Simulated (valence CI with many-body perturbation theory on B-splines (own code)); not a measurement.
Mt XXXVII: E2, M1 decay

Calculated by relativistic CI+MBPT: five valence electrons over a frozen Dirac-Fock core [Xe] 4f14, a basis of 7 s, 7 p, 8 d, 6 f, 4 g, 1 h functions for each j, with the one-electron correlation potential Σ1, the two-electron term Σ2, the three-electron term Σ3, Breit, model QED; selected CI, second order for the rest, scaled by the run's own slope (own B-spline code, finite nucleus).

The last digits are not significant, and no measured levels were compared; by estimate large intervals hold to a few tenths of a per cent, small ones and those within an open d or f shell to about a per cent. Excitations out of the core, of the other parity, are not computed and may begin above about 123 eV (a cautious bound); beyond it only levels of the ground parity were kept, without lifetimes.

Lines 51 to 100 of 120 in falling wavelength, among levels below 122.53 eV, chosen from the decays that carry over 1 % of a level's rate. Wavelengths and rates use the calculated energies. Electric multipoles are in the length gauge, E1 and E2 with the static RPA response of the core. S is in atomic units (e²a₀⁴ for E2 and M2, e²a₀⁶ for E3), for M1 in squared Bohr magnetons. Weak lines are less certain than strong ones. Lines between different terms over intervals too small for the method are left out, as are lines whose strength nearly cancels. The highest levels of a list are the least certain.

Levels are named by their leading jj configuration (3d3/2^4 stands for four electrons in 3d with j = 3/2), which in mixed levels can hold well under half, so a name can repeat and another be missing. Letters in brackets count levels of one name in rising energy.

```csv
λ vac (Å),Upper,Lower,Type,A (s⁻¹),S (a.u.)
376.7,(5d3/2^3 5d5/2^2) J=3/2 [a],(5d3/2^4 5d5/2) J=5/2,M1,3.68e+05,2.92e+00
376.0,(5d3/2^2 5d5/2^3) J=13/2,(5d3/2^3 5d5/2^2) J=11/2,M1,5.76e+04,1.59e+00
371.3,(5d3/2 5d5/2^4) J=9/2,(5d3/2^2 5d5/2^3) J=9/2 [b],M1,2.27e+05,4.31e+00
370.3,(5d3/2 5d5/2^4) J=3/2 [a],(5d3/2^2 5d5/2^3) J=5/2 [b],M1,1.03e+05,7.73e-01
369.9,(5d3/2^2 5d5/2^3) J=7/2 [b],(5d3/2^3 5d5/2^2) J=5/2 [b],M1,7.32e+03,1.10e-01
368.9,(5d3/2^2 5d5/2^3) J=3/2 [a],(5d3/2^3 5d5/2^2) J=3/2 [a],M1,3.38e+05,2.52e+00
368.1,(5d3/2 5d5/2^4) J=3/2 [a],(5d3/2^2 5d5/2^3) J=3/2 [a],M1,3.76e+05,2.78e+00
367.4,(5d3/2 5d5/2^4) J=5/2 [b],(5d3/2^2 5d5/2^3) J=3/2 [b],M1,1.25e+05,1.38e+00
366.7,(5d3/2 5d5/2^4) J=5/2 [b],(5d3/2^2 5d5/2^3) J=5/2 [c],M1,2.53e+04,2.78e-01
366.7,(5d3/2^2 5d5/2^3) J=5/2 [b],(5d3/2^3 5d5/2^2) J=3/2 [a],M1,5.70e+04,6.25e-01
366.2,(5d3/2^2 5d5/2^3) J=5/2 [c],(5d3/2^3 5d5/2^2) J=5/2 [b],M1,1.39e+04,1.51e-01
365.6,(5d3/2^2 5d5/2^3) J=3/2 [b],(5d3/2^3 5d5/2^2) J=5/2 [b],M1,1.07e+05,7.75e-01
364.1,(5d3/2^2 5d5/2^3) J=9/2 [b],(5d3/2^3 5d5/2^2) J=9/2,M1,2.55e+05,4.57e+00
363.1,(5d3/2 5d5/2^4) J=5/2 [b],(5d3/2^2 5d5/2^3) J=7/2 [b],M1,9.52e+03,1.01e-01
362.7,(5d3/2 5d5/2^4) J=11/2,(5d3/2^2 5d5/2^3) J=13/2,M1,8.05e+04,1.71e+00
361.5,(5d3/2^2 5d5/2^3) J=5/2 [b],(5d3/2^3 5d5/2^2) J=7/2 [a],M1,1.33e+05,1.40e+00
359.8,(5d3/2 5d5/2^4) J=3/2 [a],(5d3/2^2 5d5/2^3) J=1/2 [a],M1,2.64e+05,1.83e+00
358.8,(5d3/2^2 5d5/2^3) J=1/2 [b],(5d3/2^3 5d5/2^2) J=1/2,M1,1.69e+05,5.81e-01
358.6,(5d3/2^2 5d5/2^3) J=7/2 [b],(5d3/2^3 5d5/2^2) J=9/2,M1,7.85e+04,1.07e+00
357.5,(5d3/2^3 5d5/2^2) J=9/2,(5d3/2^4 5d5/2) J=5/2,E2,5.21e+02,2.72e-02
357.0,(5d3/2 5d5/2^4) J=7/2 [b],(5d3/2^2 5d5/2^3) J=5/2 [c],M1,1.21e+05,1.64e+00
356.1,(5d3/2 5d5/2^4) J=7/2 [a],(5d3/2^2 5d5/2^3) J=9/2 [a],M1,2.41e+05,3.23e+00
355.6,(5d3/2^2 5d5/2^3) J=7/2 [a],(5d3/2^3 5d5/2^2) J=5/2 [a],M1,1.06e+05,1.42e+00
355.1,(5d3/2^2 5d5/2^3) J=7/2 [c],(5d3/2^3 5d5/2^2) J=7/2 [b],M1,9.71e+04,1.29e+00
350.2,(5d3/2^2 5d5/2^3) J=9/2 [b],(5d3/2^3 5d5/2^2) J=11/2,M1,8.24e+04,1.31e+00
347.8,(5d3/2 5d5/2^4) J=5/2 [a],(5d3/2^2 5d5/2^3) J=5/2 [a],M1,8.20e+05,7.67e+00
346.9,(5d3/2^3 5d5/2^2) J=5/2 [b],(5d3/2^4 5d5/2) J=5/2,M1,4.71e+03,4.37e-02
346.9,(5d3/2^3 5d5/2^2) J=5/2 [b],(5d3/2^4 5d5/2) J=5/2,E2,2.19e+03,5.89e-02
346.8,(5d3/2 5d5/2^4) J=11/2,(5d3/2^2 5d5/2^3) J=9/2 [a],M1,1.05e+05,1.95e+00
346.5,(5d3/2 5d5/2^4) J=7/2 [a],(5d3/2^2 5d5/2^3) J=7/2 [a],M1,2.08e+05,2.56e+00
345.5,(5d3/2^2 5d5/2^3) J=3/2 [c],(5d3/2^3 5d5/2^2) J=3/2 [b],M1,6.28e+04,3.84e-01
343.2,(5d3/2 5d5/2^4) J=11/2,(5d3/2^2 5d5/2^3) J=11/2,M1,3.32e+05,5.97e+00
342.9,(5d3/2^2 5d5/2^3) J=7/2 [c],(5d3/2^3 5d5/2^2) J=5/2 [b],M1,4.27e+04,5.11e-01
341.5,(5d3/2^2 5d5/2^3) J=9/2 [b],(5d3/2^3 5d5/2^2) J=7/2 [a],M1,6.99e+04,1.03e+00
338.0,(5d3/2 5d5/2^4) J=5/2 [b],(5d3/2^2 5d5/2^3) J=5/2 [b],M1,1.69e+05,1.46e+00
338.0,(5d3/2^2 5d5/2^3) J=5/2 [c],(5d3/2^3 5d5/2^2) J=3/2 [a],M1,7.08e+04,6.08e-01
337.5,(5d3/2^2 5d5/2^3) J=3/2 [b],(5d3/2^3 5d5/2^2) J=3/2 [a],M1,4.67e+04,2.66e-01
336.6,(5d3/2^2 5d5/2^3) J=7/2 [b],(5d3/2^3 5d5/2^2) J=7/2 [a],M1,5.08e+03,5.74e-02
336.2,(5d3/2 5d5/2^4) J=5/2 [b],(5d3/2^2 5d5/2^3) J=3/2 [a],M1,5.76e+04,4.87e-01
335.5,(5d3/2^3 5d5/2^2) J=1/2,(5d3/2^4 5d5/2) J=5/2,E2,1.47e+03,1.12e-02
335.2,(5d3/2^3 5d5/2^2) J=7/2 [b],(5d3/2^4 5d5/2) J=5/2,M1,6.31e+03,7.06e-02
333.6,(5d3/2^2 5d5/2^3) J=5/2 [c],(5d3/2^3 5d5/2^2) J=7/2 [a],M1,1.55e+05,1.28e+00
333.2,(5d3/2^2 5d5/2^3) J=7/2 [c],(5d3/2^3 5d5/2^2) J=9/2,M1,9.28e+04,1.02e+00
331.6,(5d3/2 5d5/2^4) J=9/2,(5d3/2^2 5d5/2^3) J=9/2 [a],M1,7.10e+03,9.59e-02
331.3,(5d3/2^2 5d5/2^3) J=5/2 [d],(5d3/2^3 5d5/2^2) J=3/2 [b],M1,9.93e+04,8.03e-01
331.2,(5d3/2^2 5d5/2^3) J=9/2 [c],(5d3/2^3 5d5/2^2) J=7/2 [b],M1,9.98e+04,1.34e+00
329.6,(5d3/2^2 5d5/2^3) J=3/2 [a],(5d3/2^3 5d5/2^2) J=5/2 [a],M1,1.87e+05,9.92e-01
328.3,(5d3/2 5d5/2^4) J=9/2,(5d3/2^2 5d5/2^3) J=11/2,M1,7.04e+04,9.23e-01
327.8,(5d3/2^2 5d5/2^3) J=5/2 [b],(5d3/2^3 5d5/2^2) J=5/2 [a],M1,4.61e+03,3.61e-02
323.2,(5d3/2 5d5/2^4) J=9/2,(5d3/2^2 5d5/2^3) J=7/2 [a],M1,1.04e+05,1.30e+00
```

Timing: the run behind this needed 11 min on one thread of Intel Xeon at 2.3 GHz. The host was shared with other jobs, which can slow a run.
